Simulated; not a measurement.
All-electron atom: Rg in [Rn] 5f14 6d10 7d1 (a chosen configuration; the ground configuration is not known).

Method: Dirac Kohn-Sham, PBE, spin-unpolarised, spherical densities, finite nucleus; open shells fill j = l - 1/2 first; Fermi nuclear charge, rms radius 6.05 fm (estimated from 0.836 A^(1/3) + 0.57 fm); computed with a radial shooting solver on a logarithmic mesh with Libxc functionals.

Energy parts (eV):
| part | energy |
|---|---|
| total | -1257084.36 |
| kinetic | 1775708.48 |
| electron-nucleus | -3463700.86 |
| Hartree | 449688.44 |
| exchange-correlation | -18780.41 |

Orbitals (lengths in bohr, moments of r in powers of bohr; <r^-3> diverges for s and p1/2; r(90%) holds 90 % of the orbital's charge):
| orbital | occ. | eigenvalue (eV) | <r^-3> | r(90%) | <r^4> | <r^2> |
|---|---|---|---|---|---|---|
| 1s1/2 | 2 | -186717.8 | - | 0.0190 | 6.627e-08 | 0.0001456 |
| 2s1/2 | 2 | -37760.51 | - | 0.0662 | 7.993e-06 | 0.002070 |
| 2p1/2 | 2 | -36799.92 | - | 0.0559 | 4.174e-06 | 0.001336 |
| 2p3/2 | 4 | -26501.00 | 71560 | 0.0735 | 0.00001222 | 0.002484 |
| 3s1/2 | 2 | -10085.27 | - | 0.162 | 0.0002878 | 0.01367 |
| 3p1/2 | 2 | -9609.647 | - | 0.154 | 0.0002320 | 0.01193 |
| 3p3/2 | 4 | -7125.988 | 19360 | 0.186 | 0.0005028 | 0.01790 |
| 3d3/2 | 4 | -6373.136 | 3507 | 0.165 | 0.0003030 | 0.01311 |
| 3d5/2 | 6 | -5943.670 | 2352 | 0.173 | 0.0003688 | 0.01463 |
| 4s1/2 | 2 | -2861.213 | - | 0.334 | 0.005420 | 0.06154 |
| 4p1/2 | 2 | -2627.931 | - | 0.332 | 0.005220 | 0.05968 |
| 4p3/2 | 4 | -1923.427 | 5652 | 0.391 | 0.01015 | 0.08383 |
| 4d3/2 | 4 | -1558.539 | 999.4 | 0.388 | 0.009653 | 0.07971 |
| 4d5/2 | 6 | -1443.589 | 646.1 | 0.404 | 0.01134 | 0.08661 |
| 4f5/2 | 6 | -964.4335 | 175.2 | 0.387 | 0.009365 | 0.07446 |
| 4f7/2 | 8 | -930.7620 | 158.9 | 0.394 | 0.01009 | 0.07750 |
| 5s1/2 | 2 | -732.6819 | - | 0.651 | 0.07946 | 0.2392 |
| 5p1/2 | 2 | -628.8536 | - | 0.667 | 0.08696 | 0.2484 |
| 5p3/2 | 4 | -429.1054 | 1594 | 0.786 | 0.1686 | 0.3460 |
| 5d3/2 | 4 | -277.3845 | 253.5 | 0.849 | 0.2264 | 0.3929 |
| 5d5/2 | 6 | -248.9399 | 160.3 | 0.886 | 0.2690 | 0.4280 |
| 5f5/2 | 6 | -71.2474 | 31.42 | 1.09 | 0.6324 | 0.6103 |
| 5f7/2 | 8 | -65.4252 | 27.93 | 1.12 | 0.7026 | 0.6413 |
| 6s1/2 | 2 | -130.4743 | - | 1.35 | 1.453 | 1.016 |
| 6p1/2 | 2 | -93.8320 | - | 1.46 | 1.984 | 1.173 |
| 6p3/2 | 4 | -53.9635 | 293.3 | 1.81 | 4.769 | 1.799 |
| 6d3/2 | 4 | -13.7915 | 26.80 | 2.61 | 20.66 | 3.435 |
| 6d5/2 | 6 | -10.9513 | 15.31 | 2.85 | 29.83 | 4.070 |
| 7s1/2 | 0 | -13.3517 | - | 3.58 | 71.21 | 6.810 |
| 7p1/2 | 0 | -6.5185 | - | 4.62 | 200.7 | 10.95 |
| 7p3/2 | 0 | -3.6442 | 18.29 | 6.49 | 766.6 | 20.93 |
| 7d3/2 | 1 | -0.7194 | 0.2249 | 15.2 | 22640 | 120.7 |
| 7d5/2 | 0 | -0.6934 | 0.1580 | 15.5 | 24610 | 126.6 |

The highest occupied level is 7d3/2 at -0.719 eV. The configuration is held as typed, so some empty levels lie below it. The electron density at the nucleus is 3.198e+07 e/bohr^3.

The run behind this took 0.33 s of wall time on one thread (processor not recorded).
